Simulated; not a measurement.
Consider the isomerisation: `O=CBO[SiH3]` → `OC[SiH]1BO1`.

Isolated molecules relaxed with PBE0-D4/def2-TZVP; ΔE leaves out vibrations. CBS: MP2 limit from def2 TZ/QZ plus the TZ coupled-cluster correction, frozen cores. DFT in def2-TZVPP. B3LYP here is the variant with VWN-RPA as its local correlation; programs differ in this. Each species was taken in one conformer, which may not be the lowest.

Problem. Is it downhill or uphill in electronic energy at CCSD(T)/CBS, and by how much? (Best estimate.)

Solution. Computed: Uphill: ΔE = +27.2 kcal/mol.

Problem. What do these levels give: r2SCAN-D4, ωB97X-V, ωB97M-V, PBE, r2SCAN, PBE0, B3LYP, HF/def2-TZVPP, SCS-MP2/def2-TZVPP, HF/def2-QZVPP, HF/CBS(def2), CCSD/CBS(def2)? (Estimate.)

Solution. The calculation gave: r2SCAN-D4 23.6, ωB97X-V 27.1, ωB97M-V 26.6, PBE 20.1, r2SCAN 23.5, PBE0 21.9, B3LYP 28.7, HF/def2-TZVPP 41.1, SCS-MP2/def2-TZVPP 30.7, HF/def2-QZVPP 41.2, HF/CBS(def2) 41.2, CCSD/CBS(def2) 28.5 kcal/mol.

Largest T1 diagnostic among the species: 0.015.

In def2-TZVPP, CCSD(T) changes the Hartree–Fock value by −12.6 kcal/mol (the triples alone add −1.3 kcal/mol) and MP2 changes it by −13.7 kcal/mol. From PBE to PBE0 (25 % exact exchange), in def2-TZVPP and without D4, ΔE moves by +1.9 kcal/mol.

Wall times of runs on species here (10 atoms): PBE0-D4/def2-TZVPP single point (2 runs), 2.2 to 2.6 s each; B97M-V/def2-TZVPP single point, 8.5 s; MP2/def2-QZVPP single point (2 runs), 18 to 19 s each; PBE0-D4/def2-TZVP vibrational analysis, 1.9 min. They ran on 4 threads of Arm Neoverse V1 (where recorded). Some hosts were shared with other jobs. The program was a development build.
